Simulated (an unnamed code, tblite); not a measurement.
Spin states of Pt(allyl)Cl(PH3) (C₃H₈ClPPt), formally d⁸, each relaxed with B3LYP-D4/def2-SVP in the unnamed code. Electronic energies in the gas phase.

In the def2 sets Pt takes a core potential; there is no spin–orbit coupling. The xTB rows come from tblite. Correlated methods freeze 13 core orbitals; core or outer-core shells of Pt are correlated, in sets that lack core-valence functions. The rows differ in basis, and correlated rows in double-zeta sets carry the largest basis error.

Singlet geometry:

```xyz
14

Pt    0.060   -0.126    0.523
C     1.764    1.226    0.290
C     0.759    1.521   -0.665
C     0.311    0.485   -1.535
H     2.580    0.539    0.042
H     1.971    1.942    1.089
H     0.162    2.433   -0.556
H     1.033   -0.223   -1.958
H    -0.567    0.677   -2.160
Cl    0.304   -0.736    2.815
P    -1.713   -1.605    0.504
H    -2.738   -1.368    1.451
H    -1.416   -2.954    0.814
H    -2.510   -1.813   -0.654
```

Triplet geometry:

Cartesian coordinates in Å:
```
Pt -0.549 -0.095 -0.298
C 1.952 0.744 0.857
C 1.539 0.926 -0.477
C 1.373 -0.107 -1.427
H 2.152 -0.255 1.248
H 2.023 1.597 1.534
H 1.363 1.955 -0.812
H 1.765 -1.108 -1.225
H 1.211 0.155 -2.476
Cl -0.017 -2.173 0.927
P -2.728 -0.322 0.380
H -2.967 -0.440 1.773
H -3.381 -1.500 -0.059
H -3.735 0.625 0.055
```

Only these spin states were relaxed. The triplet has other bonds than the singlet, so the gap mixes isomer and spin.

Second-order perturbation terms are unreliable where d shells bring near-degenerate states, and here MP2/def2-SVP, MP2/def2-TZVP lie more than 0.4 eV from the median of the functionals without such a term.

| level | triplet − singlet (kJ/mol) | lowest of these | remarks |
| --- | --- | --- | --- |
| GFN1-xTB | 240.1 | singlet | – |
| HF/def2-SVP | 107.8 | singlet | spin-contaminated (⟨S²⟩ 2.13) (triplet) |
| PBE0-D4/def2-TZVP | 214.8 | singlet | – |
| MP2/def2-SVP | 297.7 | singlet | spin-contaminated (⟨S²⟩ 2.13) (triplet) |
| MP2/def2-TZVP | 318.7 | singlet | spin-contaminated (⟨S²⟩ 2.13) (triplet), test for broken spin undecided (singlet) |
| CCSD(T)/def2-SVP | 225.2 | singlet | spin-contaminated (⟨S²⟩ 2.13) (triplet) |

**Question.** Estimate the rows for GFN2-xTB, HF/def2-TZVP, revPBE-D4/def2-TZVP, r2SCAN-D4/def2-TZVP, r2SCAN0-D4/def2-TZVP, CCSD/def2-SVP.

**Answer.** 
```
               level  triplet − singlet (kJ/mol)  lowest of these                                                                            remarks
            GFN2-xTB                       184.6          singlet                                                                                  –
        HF/def2-TZVP                       114.4          singlet  spin-contaminated (⟨S²⟩ 2.13) (triplet), test for broken spin undecided (singlet)
 revPBE-D4/def2-TZVP                       203.3          singlet                                                                                  –
 r2SCAN-D4/def2-TZVP                       201.6          singlet                                                                                  –
r2SCAN0-D4/def2-TZVP                       201.1          singlet                                                                                  –
       CCSD/def2-SVP                       214.4          singlet                                            spin-contaminated (⟨S²⟩ 2.13) (triplet)
```

The xTB methods have no spin-polarisation term.

**Question.** How do the metal–ligand distances follow the spin state?

**Answer.** 
| state | donor atoms | mean metal–ligand distance (Å) | range (Å) | Mulliken spin on the metal (PBE0) |
| --- | --- | --- | --- | --- |
| singlet | 5 | 2.238 | 2.15–2.38 | 0 |
| triplet | 4 | 2.331 | 2.23–2.47 | 0.82 |

⟨S²⟩ at PBE0-D4/def2-TZVP: singlet 0.00 (pure 0.00), triplet 2.02 (pure 2.00).

Cost: timed runs behind this (inputs of 14 atoms), wall time on Arm Neoverse N1: revPBE-D4/def2-TZVP single point in the unnamed code (2 runs), 6 to 12 s each on 4 threads; PBE0-D4/def2-TZVP single point in the unnamed code (2 runs), 10 to 25 s each on 4 threads; r2SCAN-D4/def2-TZVP single point in the unnamed code (2 runs), 15 to 27 s each on 4 threads; B3LYP-D4/def2-SVP relaxation in the unnamed code (2 runs), 38 s to 4.4 min each on 4 threads; CCSD(T)/def2-SVP single point in the unnamed code (2 runs), 89 s to 7.7 min each on 4 threads. The times give a sense of scale, and aren't a controlled comparison. The hosts were shared, and the unnamed code was a development build.
